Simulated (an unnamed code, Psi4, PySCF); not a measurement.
C5H6, charge -1, doublet (typed; the unrestricted solution is spin-contaminated), at a GFN2-xTB geometry (a state made from the parent by changing its charge; the spin is typed, not shown lowest) (in this run its highest filled SCF level lies above zero, so its values depend strongly on the basis, on diffuse functions most of all). Base run: CCSD(T)/STO-3G (PySCF).

Here is a job for PySCF.
```python
from pyscf import gto, scf, cc

mol = gto.Mole()
mol.atom = '''
    C    -0.990146    0.717108   -0.179866
    C     0.333254    1.144200   -0.138353
    C     1.229357   -0.030008    0.099822
    C     0.250729   -1.158455    0.185771
    C    -1.039772   -0.667558    0.015041
    H    -1.850240    1.361268   -0.339157
    H     0.697339    2.157593   -0.255533
    H     1.859936    0.078021    1.027840
    H     1.995329   -0.172127   -0.714799
    H     0.541602   -2.187835    0.356133
    H    -1.944494   -1.268640    0.031031
'''
mol.basis = 'sto-3g'
mol.charge = -1
mol.spin = 1
mol.verbose = 4
mol.build()

mf = scf.UHF(mol)
mf.kernel()

mycc = cc.CCSD(mf)
mycc.kernel()
et = mycc.ccsd_t()
print('E(CCSD(T)) = %.10f' % (mycc.e_tot + et))
```

The same geometry, method and basis name were run in the unnamed code and Psi4 and PySCF, at each program's defaults and at the settings that a row names. The base is PySCF at its defaults. Differences at the defaults can come from grids, fitting, cores and function types together.

| code and settings | ΔE vs base (µEh) | basis functions | E (Eh) | SCF cycles |
|---|---|---|---|---|
| PySCF, defaults (exact integrals, spherical functions, all electrons correlated) | 0.0 | 31 | -190.57282 | 12 |
| Psi4, defaults (exact integrals, spherical functions, all electrons correlated) | 0.0 | 31 | -190.57282 | 14 |
| unnamed code, defaults (factorised integrals, spherical functions, frozen core) | 2086 | 31 | -190.57073 | - |
| PySCF, frozen core | 2067 | 31 | -190.57075 | 12 |
| Psi4, exact integrals, spherical functions, frozen core | 2067 | 31 | -190.57075 | 14 |
| unnamed code, high accuracy, frozen core | 2067 | 31 | -190.57075 | - |

Open shells are given as the SCF converged; they aren't shown to be the lowest states, and a large step between rows can be another state.
